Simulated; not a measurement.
Compare A (`C[SiH]1[AlH][GeH2]1`) with its isomer B (`[SiH3][CH]1[AlH][GeH2]1`).

Gas-phase electronic energies from the program, PBE0-D4/def2-TZVP geometries. CBS: MP2 limit from def2 TZ/QZ plus the TZ coupled-cluster correction, frozen cores. Functionals use def2-TZVPP. B3LYP here is the variant with VWN-RPA as its local correlation; programs differ in this. For Ge outer-core shells are correlated without core-valence functions, which leaves a few kJ/mol of doubt a bond. Scalar relativity is left out up to krypton. Close contacts that the SMILES don't draw, and that count in the energies: H···Al 1.92 Å in `[SiH3][CH]1[AlH][GeH2]1`.

A:

Z-matrix (Å, degrees):
```
C
Si 1 1.879
H 1 1.092 2 110.4
H 1 1.092 2 110.3 3 120.1
H 1 1.091 2 110.5 3 -119.9
Al 2 2.399 1 141.7 3 76.2
Ge 2 2.404 1 130.7 3 170.9
H 2 1.502 1 111.3 3 -62.3
H 6 1.589 2 153.6 1 -50.8
H 7 1.539 2 123.9 1 92.7
H 7 1.549 2 111.7 1 -40.7
```

B:

```xyz
11

Si   -0.8198   -0.1541    1.2224
C     0.7901   -0.2170    0.4038
Al   -0.2032   -1.0006   -1.1402
Ge    0.8674    1.1059   -1.1265
H    -1.4488    1.1116    1.6887
H    -1.6979   -0.4497   -0.0671
H    -1.1566   -1.2632    2.1494
H     1.6834   -0.4626    0.9679
H    -0.6690   -2.3882   -1.7247
H     2.3283    1.2107   -1.5914
H     0.3261    2.5073   -0.7822
```

Problem. Which is lower in electronic energy at CCSD(T)/CBS, and by how much? (Estimate.)

Solution. Computed: A, by 3.2 kcal/mol.

Problem. Give E(B) − E(A) in kcal/mol with B2PLYP, r2SCAN-D4, PBE0-D4, ωB97M-V, CCSD(T)/def2-TZVPP, B3LYP-D4, HF/def2-TZVPP. (Estimate.)

Solution. The program gave: B2PLYP 5.1, r2SCAN-D4 5.0, PBE0-D4 7.0, ωB97M-V 2.4, CCSD(T)/def2-TZVPP 3.6, B3LYP-D4 6.2, HF/def2-TZVPP 6.4. None reverses the order clearly.

Largest T1 diagnostic: 0.013.

The D4 term adds −1.6 kcal/mol with B3LYP and −0.7 kcal/mol with PBE0; it sums over pairs of atoms, weighted by their polarisabilities, and B3LYP, whose exchange is more repulsive, gets the larger term. In def2-TZVPP, CCSD(T) changes the Hartree–Fock value by −2.9 kcal/mol (the triples alone add −0.5 kcal/mol) and MP2 changes it by −5.6 kcal/mol.

Wall times of runs on species here (11 atoms): PBE0-D4/def2-TZVPP single point (2 runs), 3.5 to 3.9 s each; r2SCAN-D4/def2-TZVPP single point (2 runs), 5 to 6 s each; B3LYP-D4/def2-TZVPP single point (2 runs), 6 s each; wB97M-V/def2-TZVPP single point (2 runs), 12 to 16 s each; PBE0-D4/def2-TZVP relaxation (2 runs), 21 to 36 s each; CCSD(T)/def2-TZVPP single point (2 runs), 56 s to 2.5 min each. They ran on 4 threads of Arm Neoverse V1 or Intel Xeon 6975P-C. The hosts were shared, so the times are rough. The program was a development build.
